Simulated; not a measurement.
Species: Rf II. Configuration: [Rn] 5f14 6d1 7s2. All-electron calculation, Dirac Kohn-Sham, BLYP, spin-unpolarised, spherical densities, finite nucleus; open shells fill j = l - 1/2 first; Fermi nuclear charge, rms radius 5.95 fm (estimated from 0.836 A^(1/3) + 0.57 fm). Program: a radial shooting solver on a logarithmic mesh with Libxc functionals.

Unscreened Slater integrals over Kohn-Sham orbitals (eV). Large and small components are both included. Empty in this configuration: 6d5/2.

F0(6d3/2,6d3/2): 10.431
F2(6d3/2,6d3/2): 5.3791
F0(6d3/2,7s1/2): 8.8766
G2(6d3/2,7s1/2): 3.4373
F0(6d3/2,5f7/2): 13.280
F2(6d3/2,5f7/2): 3.8446
G3(6d3/2,5f7/2): 1.4557
G5(6d3/2,5f7/2): 1.1034
F0(6d3/2,5f5/2): 13.328
F2(6d3/2,5f5/2): 3.7321
G1(6d3/2,5f5/2): 1.7193
G3(6d3/2,5f5/2): 1.3402
F0(6d3/2,6d5/2): 10.041
F2(6d3/2,6d5/2): 5.1518
G2(6d3/2,6d5/2): 5.1329
G4(6d3/2,6d5/2): 3.3558
F0(7s1/2,7s1/2): 8.0505
F0(7s1/2,5f7/2): 10.236
G3(7s1/2,5f7/2): 0.50186
F0(7s1/2,5f5/2): 10.260
G3(7s1/2,5f5/2): 0.47282
F0(7s1/2,6d5/2): 8.6619
G2(7s1/2,6d5/2): 3.6728
F0(5f7/2,5f7/2): 25.850
F2(5f7/2,5f7/2): 12.837
F4(5f7/2,5f7/2): 8.4079
F6(5f7/2,5f7/2): 6.1871
F0(5f7/2,5f5/2): 26.244
F2(5f7/2,5f5/2): 13.042
F4(5f7/2,5f5/2): 8.5484
G2(5f7/2,5f5/2): 13.014
G4(5f7/2,5f5/2): 8.5336
G6(5f7/2,5f5/2): 6.2829
F0(5f7/2,6d5/2): 12.447
F2(5f7/2,6d5/2): 3.3373
F4(5f7/2,6d5/2): 1.6240
G1(5f7/2,6d5/2): 1.5010
G3(5f7/2,6d5/2): 1.1704
G5(5f7/2,6d5/2): 0.89313
F0(5f5/2,5f5/2): 26.654
F2(5f5/2,5f5/2): 13.269
F4(5f5/2,5f5/2): 8.7073
F0(5f5/2,6d5/2): 12.486
F2(5f5/2,6d5/2): 3.2323
F4(5f5/2,6d5/2): 1.5449
G1(5f5/2,6d5/2): 1.3415
G3(5f5/2,6d5/2): 1.0722
G5(5f5/2,6d5/2): 0.82503
F0(6d5/2,6d5/2): 9.6944
F2(6d5/2,6d5/2): 4.9840
F4(6d5/2,6d5/2): 3.2535

Timing: the calculation behind this took 0.32 s of wall time on one thread (processor not recorded).
